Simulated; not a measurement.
The nuclear charge of the actinium ion Ac2+ is varied continuously with 87 electrons held in [Rn] 7s1. All-electron calculation, Dirac Kohn-Sham, PBE, spin-unpolarised, spherical densities, finite nucleus; Fermi nuclear charge, rms radius 5.6697 fm. Program: a radial shooting solver on a logarithmic mesh with Libxc functionals. By the Hellmann-Feynman theorem dE/dZ = E(electron-nucleus)/Z, the electronic potential at the nucleus (averaged over a nucleus of fixed radius).

Z = 88: E (hartree) -25038.6790; E(electron-nucleus)/Z (hartree) -727.161; HOMO 7s1/2; e(HOMO) (eV) -7.692; <r> HOMO (bohr) 4.309
Z = 88.25: E (hartree) -25220.9052; E(electron-nucleus)/Z (hartree) -730.651; HOMO 7s1/2; e(HOMO) (eV) -9.309; <r> HOMO (bohr) 4.129
Z = 88.5: E (hartree) -25404.0052; E(electron-nucleus)/Z (hartree) -734.151; HOMO 7s1/2; e(HOMO) (eV) -11.008; <r> HOMO (bohr) 3.972
Z = 88.75: E (hartree) -25587.9816; E(electron-nucleus)/Z (hartree) -737.662; HOMO 7s1/2; e(HOMO) (eV) -12.783; <r> HOMO (bohr) 3.834
Z = 89: E (hartree) -25772.8373; E(electron-nucleus)/Z (hartree) -741.185; HOMO 7s1/2; e(HOMO) (eV) -14.631; <r> HOMO (bohr) 3.710
Z = 89.25: E (hartree) -25958.5750; E(electron-nucleus)/Z (hartree) -744.719; HOMO 7s1/2; e(HOMO) (eV) -16.551; <r> HOMO (bohr) 3.598
Z = 89.5: E (hartree) -26145.1977; E(electron-nucleus)/Z (hartree) -748.265; HOMO 7s1/2; e(HOMO) (eV) -18.539; <r> HOMO (bohr) 3.497
Z = 89.75: E (hartree) -26332.7084; E(electron-nucleus)/Z (hartree) -751.823; HOMO 7s1/2; e(HOMO) (eV) -20.593; <r> HOMO (bohr) 3.404
Z = 90: E (hartree) -26521.1101; E(electron-nucleus)/Z (hartree) -755.393; HOMO 7s1/2; e(HOMO) (eV) -22.713; <r> HOMO (bohr) 3.318

The central difference of E at Z = 89 is -741.187 hartree, to compare with the third column; the second derivative is -14.1 hartree.

Cost: 9 timed runs behind this took 0.19 to 0.21 s of wall time each (median 0.2 s), on one thread (processor not recorded).
